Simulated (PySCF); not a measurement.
**PBE0 beside CCSD(T) along the halogens: bonds to Sr**

PBE0 and CCSD(T) in PySCF with def2-SVP on every atom (core potentials on Sr, I, At), for the lowest determinant that a PBE0 search found; no spin–orbit coupling.

```tsv
molecule	state (unpaired electrons)	PBE0 Re (Å)	PBE0 ωe (cm⁻¹)	PBE0 De (eV)	CCSD(T) Re (Å)	CCSD(T) ωe (cm⁻¹)	CCSD(T) De (eV)
SrF	doublet (σ ↑)	2.090	534	5.42	?	?	?
SrCl	doublet (σ ↑)	2.591	316	4.40	2.622	314	3.75
SrI	doublet (σ ↑)	2.996	172	3.25	3.040	170	2.77
SrAt	doublet (σ ↑)	3.084	150	2.96	3.131	149	2.56
```

**Question.** Estimate the CCSD(T) values of SrF by adding the mean shift from PBE0 to CCSD(T) of the other rows, and compare with the calculation.

**Answer.** The mean shifts are +4.1 pm, -2 cm⁻¹ and -0.51 eV, which give 2.131 Å, 532 cm⁻¹ and 4.91 eV. CCSD(T)/def2-SVP gives Re = 2.120 Å, ωe = 523 cm⁻¹, De = 4.84 eV.

**Question.** What are the mean differences of PBE0 from CCSD(T) over the whole series?

**Answer.** Re -3.8 pm, ωe +4 cm⁻¹, De +0.53 eV.

In a basis of this size CCSD(T) is itself not converged; it tends to give bonds that are too long and too weak.

Correlated steps freeze the inner cores (1 to 5 orbitals); shallow outer-core shells are correlated. Correlated levels converge slowly with the basis: in double zeta they bind strong bonds too weakly, by up to about 1 eV, and carry superposition errors of some tenths. These are scalar-relativistic numbers at best; spin–orbit coupling would shift them, the dissociation energy most. States were picked by a PBE0 search and need not be the measured ground states.
